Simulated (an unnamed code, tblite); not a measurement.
Complexes of V with 3 d electrons: vertical IE (eV) at several levels, gas phase, relaxed structures; the unnamed code, xTB through tblite. Raw xTB energies of ions are shifted by several eV. The spins of the ions were chosen, not always searched. Names give formal oxidation states. The structures are stationary points that may keep the symmetry of their start.

| species | state | geometry | GFN2-xTB | PBE-D4/def2-TZVP | r2SCAN-D4/def2-TZVP | PBE0-D4/def2-TZVP |
| --- | --- | --- | --- | --- | --- | --- |
| VCl2(IH)2 (C6H8Cl2N4V) | quartet to triplet | r2SCAN-D4/def2-SVP | 10.40 | 5.68 | 5.91 | 6.08 |
| V(en)(acac)2 (C12H22N2O4V) | quartet to triplet | PBE-D4/def2-SVP | 9.52 | 4.75 | 4.81 | 4.74 |
| [V(H2O)6]2+ (VO6H12²⁺) | quartet to triplet | PBE-D4/def2-SVP | 20.15 | 15.50 | 15.83 | 16.01 |
| VBr2(PH3)2 (VP2H6Br2) | quartet to triplet | r2SCAN-D4/def2-SVP | 11.63 | 6.85 | 7.13 | 7.33 |
| [V(H2S)(H2O)5]2+ (VSO5H12²⁺) | quartet to triplet | r2SCAN-D4/def2-SVP | 19.95 | 15.44 | 15.76 | 15.94 |
| cis-V(MeOH)2(malonaldehydate)2 (C8H14O6V) | quartet to triplet | PBE-D4/def2-SVP | 10.45 | 5.53 | 5.65 | 5.61 |

Hardware: 70 runs behind this (inputs of 11 to 41 atoms), on 1 to 8 threads of various AMD EPYC, Arm Neoverse and Intel Xeon processors, plus one NVIDIA H100 GPU for 18 of the runs. The hosts and some GPUs were shared, and the unnamed code was a development build.
